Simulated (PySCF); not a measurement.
Here is a job for PySCF.
```python
from pyscf import gto, scf, dft, solvent

mol = gto.M(
    atom='''
Ge   -0.029049   -0.004472    0.416877
Cl   -0.207622    1.974789   -0.294308
Cl    1.838375   -0.785497   -0.181350
Cl   -1.568135   -1.179651   -0.422955
H    -0.134932   -0.020774    1.936363
''',
    basis='6-31g',
    charge=0,
    spin=0,
    verbose=4,
)

mf = dft.RKS(mol)
mf.xc = 'pbe0'
mf = mf.PCM()
mf.with_solvent.method = 'IEF-PCM'
mf.with_solvent.eps = 46.826
mf.kernel()
mf.analyze()
```

**Question.** What does this run give for the nuclear repulsion energy, HOMO-LUMO gap, number of basis functions, dipole moment?

**Answer.** 
The nuclear repulsion energy is 562.7472 Eh, the HOMO-LUMO gap is 7.94 eV and the number of basis functions is 68. The dipole moment is 2.79 D.
